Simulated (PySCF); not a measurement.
Cl2H3InO2, neutral, multiplicity 1. Atoms are numbered in the order given.

```xyz
8

In    -0.0358    -0.0190    -0.1483
Cl     1.5642     1.6183     0.3313
Cl     0.4306    -2.2795     0.2015
O     -1.5608     0.5037    -1.3740
H     -1.7863    -0.1218    -2.0706
O     -1.7528     0.7262     1.1736
H     -2.2392     0.8524     0.3228
H     -1.6211     1.6031     1.5582
```
Charge 0, spin multiplicity 1.

The structure is a stationary point at PBE0-D3(BJ)/def2-SVP. The def2 effective core potentials stand for the cores of In; spin–orbit coupling is left out. One conformer was computed; it need not be the lowest.

Calculation: M06-2X/def2-TZVP (PySCF).

ESP charges are fitted to the potential on shells at 1.4 to 2.0 van der Waals radii. Atomic charges (e):

| atom | Löwdin | ESP fit | Mulliken |
|---|---|---|---|
| In1 | -0.19 | 0.84 | 1.09 |
| Cl2 | 0.06 | ___ | -0.39 |
| Cl3 | 0.07 | ___ | -0.37 |
| O4 | -0.38 | ___ | -0.82 |
| H5 | 0.16 | ___ | 0.34 |
| O6 | -0.12 | -0.65 | -0.64 |
| H7 | 0.21 | 0.40 | 0.41 |
| H8 | 0.19 | 0.43 | 0.38 |

### Question
Some entries are withheld; supply them. (The exact figures need the calculation; the answer reports its results.)

### Answer

- Cl2, ESP fit: -0.32
- Cl3, ESP fit: -0.31
- O4, ESP fit: -0.82
- H5, ESP fit: 0.42
